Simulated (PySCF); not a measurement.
A side-by-side comparison of computed properties.

First species: C5H12OSi3.
Atom-mapped SMILES: `[CH2:1]=[CH:2][Si@@H:3]1[CH2:4][C:5](=[CH2:6])[SiH2:7][SiH2:8][O:9]1` (hydrogens: H10, H11 on C1; H12 on C2; H13 on Si3; H14, H15 on C4; H16, H17 on C6; H18, H19 on Si7; H20, H21 on Si8)

Second species: C₅H₁₃Cl₂NSi.
Cartesian coordinates in Å at the GFN2-xTB level; atoms count from 1:
```
atom  x, y, z in Å
C1    -1.6791   -0.0759   -1.6568
N2    -1.0847   -0.0593   -0.3360
C3    -1.9778    0.5544    0.6252
C4    -0.6117   -1.3648    0.1233
C5     0.6606   -1.0465    0.8905
Si6    1.1301    0.5890    0.0345
C7     2.9916    0.8783    0.5284
Cl8    3.5402    2.3986   -0.1948
Cl9    3.9921   -0.4522   -0.0831
H10   -1.9246    0.9440   -1.9492
H11   -2.5914   -0.6839   -1.6956
H12   -0.9589   -0.4735   -2.3686
H13   -2.9406    0.0313    0.6819
H14   -1.5129    0.5428    1.6073
H15   -2.1578    1.5897    0.3402
H16   -0.3699   -1.9706   -0.7502
H17   -1.3706   -1.8974    0.7083
H18    1.4014   -1.8362    0.8032
H19    0.4637   -0.9113    1.9525
H20    1.2516    0.4900   -1.4167
H21    0.5313    1.8161    0.5623
H22    3.2070    0.9567    1.5927
```

Levels: PBE0/pcSseg-1 for HOMO energy, LUMO energy and HOMO–LUMO gap. Geometries: GFN2-xTB. Each species is one conformer at its optimised geometry, gas phase, non-relativistic unless stated; the electronic structure was computed with PySCF and density fitting.

Dipoles, sizes and rotational constants follow the conformer. The torsions of the flexible species, by atom-mapped SMILES:
- `[CH3:1][N:2]([CH3:3])[CH2:4][CH2:5][SiH2:6][CH:7]([Cl:8])[Cl:9]`: C1–N2–C4–C5 143°, N2–C4–C5–Si6 -25°, C4–C5–Si6–C7 -164°, C5–Si6–C7–Cl8 -179°

The conformers of `C=C[Si@@H]1CC(=C)[SiH2][SiH2]O1` aren't listed.

Values for the first species:

| Quantity | Value |
| --- | --- |
| HOMO energy | -7.02 eV |
| LUMO energy | -0.81 eV |
| HOMO–LUMO gap | 6.21 eV |

**Question.** Estimate the same properties for the second species, and the change in each.

**Answer.** 
```json
{"property": "HOMO energy", "first": "-7.02 eV", "second": "-7.03 eV", "second less first": "-0.01 eV"}
{"property": "LUMO energy", "first": "-0.81 eV", "second": "0.61 eV", "second less first": "+1.42 eV"}
{"property": "HOMO–LUMO gap", "first": "6.21 eV", "second": "7.64 eV", "second less first": "+1.43 eV"}
```

Two timed runs behind this (PBE0/pcSseg-1 NMR shielding; inputs of 21 to 22 atoms) needed 1.7 min of wall time each, on one thread of Arm Neoverse N1. The hosts were shared with other jobs.
